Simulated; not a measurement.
All-electron atom: Al4+ in [He] 2s2 2p5. All-electron calculation, scalar-relativistic Kohn-Sham, LDA (Slater exchange, Perdew-Wang correlation), spin-polarised, spherical densities, finite nucleus; open shells are filled with parallel spins first; Fermi nuclear charge, rms radius 3.061 fm. Program: a radial shooting solver on a logarithmic mesh with Libxc functionals.

Unscreened Slater integrals over Kohn-Sham orbitals (hartree). They are taken over the spin-up orbitals.

F0(2p,2p): 1.6280
F2(2p,2p): 0.75107
F0(2p,2s): 1.5507
G1(2p,2s): 0.92390
F0(2p,1s): 2.2844
G1(2p,1s): 0.31683
F0(2s,2s): 1.4999
F0(2s,1s): 2.1191
G0(2s,1s): 0.17328
F0(1s,1s): 7.8069

Derived for the open shells (J is the average intra-shell exchange parameter used in DFT+U). 2p: J = F2/5 = 0.1502 hartree.

Time and hardware: the calculation behind this took 0.06 s of wall time on one thread of Arm Neoverse V2. The host was shared, so the time is rough.
